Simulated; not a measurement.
Reactions of CH7B2FOSi (`BOC(F)B[SiH3]`).

Computed with an electronic-structure code on PBE0-D4/def2-TZVP structures; ΔE is electronic, products minus reactants. CCSD(T)/CBS is the MP2 limit (def2-TZVPP, def2-QZVPP) plus CCSD(T) − MP2 in def2-TZVPP, frozen cores. This one scheme is used for every species, atoms too. Functionals use def2-TZVPP. Open shells (•) are unrestricted, without spin–orbit coupling. Spin–orbit coupling would lower the free atoms: a little for B, C, F, O, Si. For Ga, Ge outer-core shells are correlated without core-valence functions, so the limit isn't a true one: a few kJ/mol of doubt a bond, and 10 to 20 or more in all where bonds break to atoms. Scalar relativity is left out up to krypton. One conformer a species, not always the lowest.

```
                                                        reaction  CCSD(T)/CBS(def2) (kcal/mol)
                  `BOC(F)B[SiH3]` + CH₃OH → `COB[SiH3]` + `BOCF`                         -39.7
             `BOC(F)B[SiH3]` + SiH₄ → `FC([SiH3])B[SiH3]` + `BO`                         -16.8
                 `BOC(F)B[SiH3]` + `OCF` → `FCOB[SiH3]` + `BOCF`                         -34.7
                  `BOC(F)B[SiH3]` + CH₃SH → `CSB[SiH3]` + `BOCF`                         -32.4
`BOC(F)B[SiH3]` + `[Cl][GeH3]` → `[SiH3][BH][GeH2][Cl]` + `BOCF`                             ?
                                `BOC(F)B[SiH3]` → `BBO[SiH](C)F`                         -98.1
                         `BOC(F)B[SiH3]` → `BOB[SiH3]` + `[CH]F`                             ?
              `BOC(F)B[SiH3]` → 2 B• + C• + F• + 7 H• + O• + Si•                        1100.4
                 `BOC(F)B[SiH3]` + CH₃NH₂ → `CNB[SiH3]` + `BOCF`                         -43.0
      `BOC(F)B[SiH3]` + `[GaH3]` → `F[CH]([GaH2])B[SiH3]` + `BO`                             ?
```

Question: Fill in the missing values. (Best estimate.)

Answer: Computed: `BOC(F)B[SiH3]` + `[Cl][GeH3]` → `[SiH3][BH][GeH2][Cl]` + `BOCF`: -4.8 kcal/mol; `BOC(F)B[SiH3]` → `BOB[SiH3]` + `[CH]F`: +53.9 kcal/mol; `BOC(F)B[SiH3]` + `[GaH3]` → `F[CH]([GaH2])B[SiH3]` + `BO`: -28.3 kcal/mol.

Largest T1 diagnostic: 0.018, for `[CH]F`.

Wall times of runs on species here (3 to 13 atoms): PBE0-D4/def2-TZVPP single point (20 runs), 0.35 to 13 s each; CCSD(T)/def2-QZVPP single point (6 runs), 8.5 to 87 s each; PBE0-D4/def2-TZVP relaxation (20 runs), 2 s to 8.1 min each; MP2/def2-QZVPP single point (14 runs), 4.3 to 83 s each; PBE0-D4/def2-TZVP vibrational analysis (18 runs), 5.5 s to 6.1 min each; CCSD(T)/def2-TZVPP single point (20 runs), 1 s to 19 min each. They ran on 2 to 4 threads of various AMD EPYC, Arm Neoverse and Intel Xeon processors (where recorded). Some hosts were shared, and the program was a development build.
